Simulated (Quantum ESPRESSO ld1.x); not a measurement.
The numbers below are computed, except where a source is named.
Task: These are the eigenvalues of the occupied orbitals of an atom or ion with whole-number occupations (eV). Code: ld1.x of Quantum ESPRESSO 7.5. Model: scalar-relativistic Kohn-Sham, BLYP, spin-unpolarised, spherical densities, point nucleus.

1s: -154389
2s: -30228.5
2p: -23855.2
3s: -7913.50
3p: -6191.11
3d: -4972.90
4s: -2161.53
4p: -1602.98
4d: -1138.71
4f: -678.314
5s: -525.516
5p: -344.961
5d: -183.645
6s: -96.8035
6p: -55.2299
5f: -37.3389

Which element is it, and in what charge state? The configuration may be excited.

Result: Z = 103, lawrencium, charge +3: Lr3+ in [Rn] 5f14. The list shows which subshells hold electrons but not how many an open one holds; the 1s level, -5673.7 hartree, gives Z - s = 106.5 by -(Z - s)^2/2, which with screening and relativity narrows Z to a few neighbours, and the depths of the outer levels then fix element, charge and occupations together.

The calculation behind this took 0.82 s (wall time) on one thread of Intel Xeon at 2.6 GHz. The host was shared, so the time is rough.
